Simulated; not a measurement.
Kinetic energies: the exact non-interacting value of the Kohn-Sham orbitals and orbital-free approximations, as 100 (|E| - |E exact|)/|E exact|, negative where the magnitude is too small. Species: Mc [Rn] 5f14 6d10 7s2 7p3; Tl2+ [Xe] 4f14 5d10 6s1; Fr [Rn] 7s1. All-electron calculation, non-relativistic Kohn-Sham, exchange-only LDA, spin-polarised, spherical densities, point nucleus. Program: a radial shooting solver on a logarithmic mesh with Libxc functionals. Every spin shell is full or empty, so the densities are truly spherical. Functionals are evaluated on that one density, not self-consistently.

\begin{tabular}{lrrr}
functional & Mc & Tl2+ & Fr \\ \hline
exact (hartree) & 43563.9 & 18947.7 & 22461.2 \\
Thomas-Fermi & -4.10 & -4.60 & -4.48 \\
von Weizsacker & -68.69 & -64.76 & -65.61 \\
TF + vW & +27.20 & +30.64 & +29.91 \\
TF + vW/9 & -0.63 & -0.68 & -0.66 \\
LC94 & +0.03 & +0.02 & +0.04 \\
APBEK & +0.04 & +0.04 & +0.06 \\
revAPBEK & +0.16 & +0.18 & +0.19 \\
Perdew 92 & -0.62 & -0.68 & -0.65 \\
Thakkar & -0.88 & -0.79 & -0.79 \\
Pearson & -0.74 & -0.84 & -0.80 \\
LKT & +13.88 & +15.82 & +15.41 \\
PG1 & +10.78 & +12.33 & +12.00 \\
DePristo-Kress & -0.21 & -0.20 & -0.19 \\
Ernzerhof & -0.45 & -0.48 & -0.46 \\
\end{tabular}

Time and hardware: 3 timed runs behind this needed 0.26 to 0.34 s of wall time each, on one thread (processor not recorded).
